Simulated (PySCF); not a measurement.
F5W, doublet, at a GFN2-xTB geometry (such geometries of metal compounds can be far from the true shape) (the multiplicity is a formal guess) (core potentials on W).

Input for PySCF:
```python
from pyscf import gto, scf, dft

mol = gto.M(
    atom='''
W    -0.030150   -0.029819    0.012376
F     0.908571   -0.743735    1.428244
F    -1.311344    0.354450   -1.253645
F     0.816838    1.565568    0.605060
F     1.132618    0.288130   -1.456680
F    -1.298781   -1.219236    0.575260
''',
    basis='def2-sv(p)',
    ecp={'W': 'def2-sv(p)'},
    charge=0,
    spin=1,
    verbose=4,
)

mf = dft.UKS(mol)
mf.xc = 'bp86'
mf = mf.density_fit(auxbasis='def2-universal-jkfit')
mf.kernel()
```

Question: Estimate the HOMO energy that PySCF with DF-BP86/def2-SV(P) returns for this input.

Answer: -6.75 eV

Question: Give the nuclear repulsion energy for this input, with W carrying the charge that its core potential leaves.

Answer: 331.1255 Eh

The HOMO energy belongs to the state on which the SCF converged, which isn't shown to be the lowest. The nuclear repulsion depends only on the geometry and the core charges.

Question: Roughly what does it cost on one core?

Answer: about 10 core-seconds (a rough figure).
